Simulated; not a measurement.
Reactions of `O=C(O)C[SiH2]F`.

Calculated with an electronic-structure code (gas phase, PBE0-D4/def2-TZVP geometries, no zero-point term in ΔE). CCSD(T)/CBS is the MP2 limit (def2-TZVPP, def2-QZVPP) plus CCSD(T) − MP2 in def2-TZVPP, frozen cores. This one scheme is used for every species, atoms too. No spin–orbit coupling; open shells (•) take unrestricted orbitals. Spin–orbit coupling would lower the free atoms: a little for C, F, O, Si. Each species was taken in one conformer, which may not be the lowest.

Q: Order these by ΔE at CCSD(T)/CBS, lowest first. (An estimate is asked.)
A. `O=C(O)C[SiH2]F` → 2 C• + F• + 5 H• + 2 O• + Si•
B. `O=C(O)C[SiH2]F` → `O=C[SiH](O)CF`
C. `O=C(O)C[SiH2]F` + `FC1O[SiH2][SiH2]1` → `O=C(O)C[SiH3]` + `FC1(F)O[SiH2][SiH2]1`
D. `O=C(O)C[SiH2]F` + `O[SiH3]` → `F[SiH2]O[SiH3]` + `CC(=O)O`
E. `O=C(O)C[SiH2]F` → `CC(=O)O` + `F[SiH]`
F. `O=C(O)C[SiH2]F` + `[SiH3][AlH][Cl]` → `F[SiH2][AlH][Cl]` + `O=C(O)C[SiH3]`
G. `O=C(O)C[SiH2]F` → `O=COC(F)[SiH3]`
H. `O=C(O)C[SiH2]F` → `C[C@]1(F)O[Si@H]1O`

A: D (-130.5 kJ/mol), F (+25.5 kJ/mol), H (+107.1 kJ/mol), C (+165.8 kJ/mol), B (+190.5 kJ/mol), E (+204.2 kJ/mol), G (+299.5 kJ/mol), A (+4483.2 kJ/mol).

Largest T1 diagnostic: 0.015, for `F[SiH]`.

Wall-clock times of runs on species here (3 to 11 atoms): PBE0-D4/def2-TZVPP single point (13 runs), 0.4 to 6 s each; CCSD(T)/def2-TZVPP single point (13 runs), 0.75 s to 8.2 min each. They ran on 2 to 4 threads of various Arm Neoverse and Intel Xeon processors (where recorded). Some hosts were shared with other jobs. The program was a development build.
